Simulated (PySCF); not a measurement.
In(Cl)2(OH)(OH2) (Cl2H3InO2), SMILES O.[OH][In]([Cl])[Cl] (of its parts, which are bonded in the computed structure), neutral, multiplicity 1. Atoms are numbered in the order given.

```xyz
8

In    -0.0344    -0.0206    -0.1545
Cl     1.5693     1.6337     0.3329
Cl     0.4297    -2.2954     0.2144
O     -1.5670     0.5110    -1.3860
H     -1.7963    -0.1291    -2.0730
O     -1.7617     0.7289     1.1893
H     -2.2558     0.8615     0.3423
H     -1.6175     1.6076     1.5738
```

The structure is a stationary point at B3LYP-D3(BJ)/def2-SVP. The structure was generated by enumeration; whether it is a known compound was not checked. The def2 effective core potentials stand for the cores of In; spin–orbit coupling is left out. One conformer was computed; it need not be the lowest.

Method: ωB97X/def2-TZVP (PySCF).

Gas-phase values at a fixed geometry.

```
Item                                                                                                             Result
---------------------------------------------------------------------------------------------  ------------------------
total energy                                                                                        -1263.02884 hartree
highest occupied level                                                                                        -11.37 eV
lowest empty level                                                                                             -0.21 eV
orbital gap                                                                                                    11.16 eV
dipole moment                                                                                                    3.06 D
quadrupole, principal values (traceless, Buckingham form, about the centre of nuclear charge)  -12.40, -0.79, 13.19 D·Å
mean static polarisability                                                                         67.3 bohr³ (9.97 Å³)
polarisability, principal values                                                                 53.1, 68.6, 80.2 bohr³
```
